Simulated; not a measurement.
Reactions of AlClH7NSi2, SMILES `[SiH3][NH][AlH][SiH2]Cl`.

Program: an electronic-structure code. Geometries: PBE0-D4/def2-TZVP. ΔE: electronic, gas phase. CCSD(T)/CBS is the MP2 limit (def2-TZVPP, def2-QZVPP) plus CCSD(T) − MP2 in def2-TZVPP, frozen cores. This one scheme is used for every species. Functionals use def2-TZVPP. def2 core potentials past Kr. For Br, Cd, Te outer-core shells are correlated without core-valence functions, which leaves a few kJ/mol of doubt a bond. Scalar relativity is left out up to krypton. One conformer a species, not always the lowest. Close contacts that the SMILES don't draw, and that count in the energies: Cl···Al 2.50 Å in `[SiH3][CH2][AlH][SiH2]Cl`.

| reaction | B2PLYP (kJ/mol) | CCSD/CBS(def2) (kJ/mol) | MP2/CBS(def2) (kJ/mol) | PBE-D4 (kJ/mol) |
| --- | --- | --- | --- | --- |
| `[SiH3][NH][AlH][SiH2]Cl` + `CN([SiH2]F)[SiH2]F` → `CN([SiH2]F)[SiH2]Cl` + `F[SiH2][AlH][NH][SiH3]` | 18 | 18 | 19 | 18 |
| `[SiH3][NH][AlH][SiH2]Cl` + `CO[SiH2]S` → `CO[SiH2]S[SiH2]Cl` + `[AlH2][NH][SiH3]` | -66 | -66 | -82 | -58 |
| `[SiH3][NH][AlH][SiH2]Cl` + `BC[SiH3]` → `[SiH3][CH2][AlH][SiH2]Cl` + `BN[SiH3]` | -19 | -16 | -21 | -32 |
| `[SiH3][NH][AlH][SiH2]Cl` + `CN([SiH2]F)[SiH2]Cl` → `F[SiH2][AlH][NH][SiH3]` + `CN([SiH2]Cl)[SiH2]Cl` | 17 | 18 | 19 | 17 |
| `[SiH3][NH][AlH][SiH2]Cl` + HBr → `Cl[SiH2]Br` + `[AlH2][NH][SiH3]` | -94 | -92 | -103 | -74 |
| `[SiH3][NH][AlH][SiH2]Cl` + `CB(N)[TeH]` → `CB(N)[SiH2]Cl` + `[SiH3][NH][AlH][TeH]` | -56 | -54 | -55 | -49 |
| `[SiH3][NH][AlH][SiH2]Cl` + `C=CN[SiH2]Cl` → `C=CN([SiH2]Cl)[SiH2]Cl` + `[AlH2][NH][SiH3]` | -52 | -54 | -66 | -33 |
| `[SiH3][NH][AlH][SiH2]Cl` + `C=C[SiH2]S` → `C=[CH][AlH][SiH2]Cl` + `[SiH3]N[SiH2]S` | 37 | 37 | 39 | 40 |
| `[SiH3][NH][AlH][SiH2]Cl` + `CCl` → `ClC[SiH2]Cl` + `[AlH2][NH][SiH3]` | 3 | 6 | -1 | 19 |
| `[SiH3][NH][AlH][SiH2]Cl` + `[F][Cd][SH]` → `F[SiH2][AlH][NH][SiH3]` + `[SH][Cd][Cl]` | -110 | -112 | -109 | -92 |

(1) Give the CCSD(T)/CBS values in the same order. (Estimate.)

Largest T1 diagnostic: 0.016, for `[F][Cd][SH]`.

Results:

(1) The program gave: 19, -68, -21, 19, -90, -53, -56, 38, 6, -108 kJ/mol.

Wall-clock times of runs on species here (2 to 14 atoms): PBE-D4/def2-TZVPP single point (25 runs), 0.55 to 13 s each on 2 to 4 threads, plus one NVIDIA H100 GPU for 5 of the runs; PBE0-D4/def2-TZVP vibrational analysis (14 runs), 3.5 s to 4 min each on 2 to 4 threads, plus one NVIDIA H100 GPU for 2 of the runs. They ran on various AMD EPYC, Arm Neoverse and Intel Xeon processors (where recorded). Some hosts and some GPUs were shared, and the program was a development build.
